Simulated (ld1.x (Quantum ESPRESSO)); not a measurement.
## Sb: TM pseudisation with LDA (PZ), scalar-relativistic reference atom.

Input for ld1.x (Quantum ESPRESSO) 7.5:

```
&input
   title='Sb', zed=51., rel=1, dft='PZ', iswitch=3,
   config='[Kr] 4d10 5s2 5p1',
   nld=2, rlderiv=1.75, eminld=-4.0, emaxld=5.0, deld=0.02
 /
 &inputp
   pseudotype=2, tm=.true., lloc=0,
   nlcc=.true., new_core_ps=.true.,
   file_pseudopw='Sb.UPF', file_wfcaegen='ae.wfc', file_wfcncgen='nc.wfc', file_beta='beta', file_chi='chi'
 /
2
5P  2  1   1.00   0.00  1.60  1.60  0.0
5S  1  0   2.00   0.00  1.40  1.40  0.0
 &test
   configts(1)='5s2 5p1'
 /
```

Command:

```bash
ld1.x < Sb.in > Sb.out
```

The program printed (shortened: banner, matrices, multipoles, cross overlaps and the repeated all-electron block are left out):

```
Program LD1 v.7.5
     --------------------------- All-electron run ----------------------------

     Sb
     scalar relativistic calculation

     atomic number is 51.00
     dft =PZ   lsd =0 sic =0 latt =0  beta=0.20 tr2=1.0E-14
     Exchange-correlation= PZ
                           (   1   1   0   0   0   0   0)
     mesh =1243 r(mesh) =  98.80758 a.u. xmin = -7.00 dx = 0.01250
     1 Ry =  13.60569312 eV, c = 137.03599908

     n l     nl                  e(Ry)          e(Ha)          e(eV)
     1 0     1S 1( 2.00)     -2226.2471     -1113.1235    -30289.6345
     2 0     2S 1( 2.00)      -340.0008      -170.0004     -4625.9470
     2 1     2P 1( 6.00)      -305.5567      -152.7784     -4157.3109
     3 0     3S 1( 2.00)       -67.7197       -33.8598      -921.3729
     3 1     3P 1( 6.00)       -56.4905       -28.2453      -768.5927
     4 0     4S 1( 2.00)       -12.2766        -6.1383      -167.0323
     4 1     4P 1( 6.00)        -8.8292        -4.4146      -120.1279
     3 2     3D 1(10.00)       -39.3037       -19.6519      -534.7541
     4 2     4D 1(10.00)        -3.8208        -1.9104       -51.9847
     5 0     5S 1( 2.00)        -2.1917        -1.0959       -29.8199
     5 1     5P 1( 1.00)        -1.5003        -0.7502       -20.4128

     final scf error:  7.0E-15 reached in  35 iterations

     Etot =  -12950.113182 Ry,   -6475.056591 Ha, -176195.265860 eV

     Ekin =   13541.314793 Ry,    6770.657397 Ha,  184238.973560 eV
     Encl =  -31265.633531 Ry,  -15632.816765 Ha, -425390.615115 eV
     Eh   =    5102.297691 Ry,    2551.148846 Ha,   69420.296609 eV
     Exc  =    -328.092136 Ry,    -164.046068 Ha,   -4463.920914 eV

     normalization and overlap integrals

     s(1S/1S) =  1.000000  <r> =   0.0284  <r2> =    0.0011  r(max) =   0.0184
     s(2S/2S) =  1.000000  <r> =   0.1227  <r2> =    0.0178  r(max) =   0.1034
     s(2P/2P) =  1.000000  <r> =   0.1072  <r2> =    0.0140  r(max) =   0.0826
     s(3S/3S) =  1.000000  <r> =   0.3311  <r2> =    0.1253  r(max) =   0.2991
     s(3P/3P) =  1.000000  <r> =   0.3292  <r2> =    0.1257  r(max) =   0.2954
     s(4S/4S) =  1.000000  <r> =   0.7905  <r2> =    0.7072  r(max) =   0.7176
     s(4P/4P) =  1.000000  <r> =   0.8520  <r2> =    0.8291  r(max) =   0.7639
     s(3D/3D) =  1.000000  <r> =   0.3056  <r2> =    0.1108  r(max) =   0.2449
     s(4D/4D) =  1.000000  <r> =   1.0263  <r2> =    1.2423  r(max) =   0.8442
     s(5S/5S) =  1.000000  <r> =   2.0811  <r2> =    4.8724  r(max) =   1.8325
     s(5P/5P) =  1.000000  <r> =   2.4802  <r2> =    6.9488  r(max) =   2.1558

     ------------------------ End of All-electron run ------------------------

     --------------------- Generating NC pseudopotential ---------------------

      Generating local pot.: lloc=0, matching radius rcloc =   1.4000

      Computing core charge for nlcc:

       r > 1.64 : true rho core
      Core charge pseudized with two Bessel functions
      Integrated core pseudo-charge :  13.96

      Wfc   5P  rcut= 1.597  Using Troullier-Martins method

     ------------------- End of pseudopotential generation -------------------

     Computing logarithmic derivative in   1.75408
     Computing logarithmic derivative in   1.75408
     Computing the partial wave expansion
       no projector for channel:   0
     R is outside the sphere for l=    1 j= 0.00

     ---------------------- Testing the pseudopotential ----------------------

     Sb
     scalar relativistic calculation

     atomic number is 51.00   valence charge is  5.00
     dft =PZ   lsd =0 sic =0 latt =0  beta=0.20 tr2=1.0E-14
     mesh =1243 r(mesh) =  98.80758 xmin = -7.00 dx = 0.01250

     n l     nl             e AE (Ry)        e PS (Ry)    De AE-PS (Ry)
     1 0     5S   1( 2.00)       -2.19172       -2.19171       -0.00001
     2 1     5P   1( 1.00)       -1.50031       -1.50030       -0.00001

     eps = 1.6E-15  iter =  9

     Etot =  -12950.113182 Ry,   -6475.056591 Ha, -176195.265860 eV
     Etotps =   -32.444545 Ry,     -16.222273 Ha,    -441.430529 eV

     Ekin =       2.984438 Ry,       1.492219 Ha,      40.605346 eV
     Encl =     -13.297574 Ry,      -6.648787 Ha,    -180.922712 eV
     Ehrt =       3.655506 Ry,       1.827753 Ha,      49.735699 eV
     Ecxc =     -25.626568 Ry,     -12.813284 Ha,    -348.667221 eV
     (Ecc =     -23.149817 Ry,     -11.574909 Ha,    -314.969312 eV)
     Epseu=      -0.160348 Ry,      -0.080174 Ha,      -2.181641 eV

     ---------------------- End of pseudopotential test ----------------------
```

Note: ghost state, extra bound levels that the all-electron valence spectrum of the same l lacks: p at -177.7 eV. A true bound ghost makes a file unfit for plane-wave use.

Generation and configuration tests took about 1.5 s on one core of a shared server CPU.
